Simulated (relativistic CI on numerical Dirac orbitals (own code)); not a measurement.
## Crystal-field levels of Es2+, 5f11

Calculated by Dirac-Coulomb-Breit CI, separate exchange-only KLI orbitals for each configuration, model QED, valence Slater integrals scaled by 0.8, one configuration in a parametric crystal field (own radial code).

Field parameters in Wybourne normalisation; cubic f-shell fields have B⁴₄ = √(5/14) B⁴₀ and B⁶₄ = −√(7/2) B⁶₀. The field is a parameter set, without covalency.

S and J are read from ⟨S²⟩ = S(S + 1) and ⟨J²⟩ = J(J + 1) of each level; they are not fictitious spins.

C2v, B20 = -470, B22 = 550, B40 = -1330, B42 = -780, B44 = -90, B60 = -610, B62 = 30, B64 = 320, B66 = 200 cm⁻¹, the lowest 10 levels:

```tsv
E (cm⁻¹)	Degeneracy	S	J
0.0	2	1.42	7.50
56.7	2	1.42	7.50
262	2	1.42	7.50
297	2	1.42	7.50
317	2	1.42	7.50
379	2	1.42	7.50
418	2	1.42	7.50
463	2	1.42	7.50
8280	2	1.00	4.51
8351	2	1.00	4.51
```

Principal g values of the ground doublet: 0.36, 0.89, 16.80.

Oh, B40 = 4050, B60 = 180 cm⁻¹, the lowest 16 levels:

```tsv
E (cm⁻¹)	Degeneracy	Irrep	S	J
0.0	4	Γ8	1.42	7.49
168	4	Γ8	1.42	7.49
264	2	Γ7	1.42	7.50
773	4	Γ8	1.42	7.49
793	2	Γ6	1.43	7.50
8377	4	Γ8	1.00	4.53
8583	4	Γ8	1.00	4.50
8628	2	Γ6	1.00	4.52
9705	4	Γ8	1.06	5.55
9771	2	Γ7	1.09	5.62
10296	4	Γ8	1.03	5.52
10340	2	Γ6	1.04	5.54
10896	2	Γ6	1.45	6.44
11060	4	Γ8	1.44	6.40
11184	2	Γ7	1.43	6.40
11380	2	Γ7	1.47	6.48
```

D3d, B20 = 3330, B40 = -1950, B43 = -1620, B60 = -520, B63 = 390, B66 = 10 cm⁻¹, the lowest 16 levels:

| E (cm⁻¹) | Degeneracy | Irrep | S | J |
| --- | --- | --- | --- | --- |
| 0.0 | 2 | Γ4 | 1.42 | 7.49 |
| 88.0 | 2 | Γ5+Γ6 | 1.42 | 7.49 |
| 240 | 2 | Γ4 | 1.42 | 7.49 |
| 476 | 2 | Γ4 | 1.42 | 7.49 |
| 699 | 2 | Γ5+Γ6 | 1.42 | 7.50 |
| 854 | 2 | Γ5+Γ6 | 1.43 | 7.50 |
| 929 | 2 | Γ4 | 1.43 | 7.50 |
| 1062 | 2 | Γ4 | 1.43 | 7.50 |
| 8093 | 2 | Γ5+Γ6 | 1.02 | 4.57 |
| 8419 | 2 | Γ4 | 1.02 | 4.64 |
| 8637 | 2 | Γ4 | 1.01 | 4.60 |
| 8825 | 2 | Γ5+Γ6 | 0.99 | 4.52 |
| 8961 | 2 | Γ4 | 0.99 | 4.51 |
| 10164 | 2 | Γ5+Γ6 | 1.04 | 5.51 |
| 10204 | 2 | Γ4 | 1.04 | 5.49 |
| 10239 | 2 | Γ4 | 1.06 | 5.52 |

Principal g values of the ground doublet: 1.01, 9.27, 9.27.

The next free-ion level lies 8153 cm⁻¹ above the lowest; the field splits the ground level into components whose J stays near 15/2 as long as their spread is small against that gap.

Levels of this model without a field, named by their leading LS term (the scale mimics covalency, so terms lie below those of the real free ion): ⁴I°15/2 0, ²G°9/2 8153, ²H°11/2 9735, ⁴I°13/2 10763, ²P°3/2 12799, ⁴I°9/2 17408, ²D°5/2 19220, ⁴I°11/2 19521 cm⁻¹.
